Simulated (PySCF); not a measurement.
Cartesian coordinates (Å):
```xyz
12

C     -0.9747     0.1621     0.4362
C     -0.3768    -1.1406    -0.1625
Si     1.2630    -0.2140    -0.2103
C      0.0407     1.2145    -0.0875
H     -0.9282     0.1191     1.5277
H     -2.0156     0.3553     0.1629
H     -0.5098    -2.0488     0.4232
H     -0.7570    -1.3157    -1.1722
H      2.0722    -0.3968     1.0273
H      2.1727    -0.3378    -1.3850
H      0.2211     2.0752     0.5545
H     -0.2453     1.5715    -1.0803
```
Charge 0, spin multiplicity 1.

### Question
Predict the dipole moment, LUMO and HOMO from PBE-D3(BJ)/def2-TZVP // PBE0-D3(BJ)/def2-TZVP run with PySCF 2.14.0.

### Answer

```yaml
dipole_moment: 0.63 D
LUMO: -0.36 eV
HOMO: -6.59 eV
```
